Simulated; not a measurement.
All-electron atom: Ac III in [Rn] 7s1 (the NIST ground configuration). Calculated with a radial shooting solver on a logarithmic mesh with Libxc functionals: non-relativistic Kohn-Sham, LDA (Slater exchange, Perdew-Wang correlation), spin-polarised, spherical densities, point nucleus; open shells are filled with parallel spins first (spin-orbit coupling, left out, can overturn this in heavy ions); relativity is left out, which matters for an element this heavy.

Unscreened Slater integrals over Kohn-Sham orbitals (hartree). They are taken over the spin-up orbitals.

integral,value
"F0(7s,7s)",0.22433
"F0(7s,6p)",0.27144
"G1(7s,6p)",0.023306
"F0(7s,6s)",0.27567
"G0(7s,6s)",0.013998
"F0(7s,5d)",0.29180
"G2(7s,5d)",0.010178
"F0(6p,6p)",0.45054
"F2(6p,6p)",0.24726
"F0(6p,6s)",0.47465
"G1(6p,6s)",0.32523
"F0(6p,5d)",0.55152
"F2(6p,5d)",0.17772
"G1(6p,5d)",0.048879
"G3(6p,5d)",0.048113
"F0(6s,6s)",0.50452
"F0(6s,5d)",0.60610
"G2(6s,5d)",0.071883
"F0(5d,5d)",0.94490
"F2(5d,5d)",0.50193
"F4(5d,5d)",0.34147

The calculation behind this took 0.5 s (wall time) on one thread (processor not recorded).
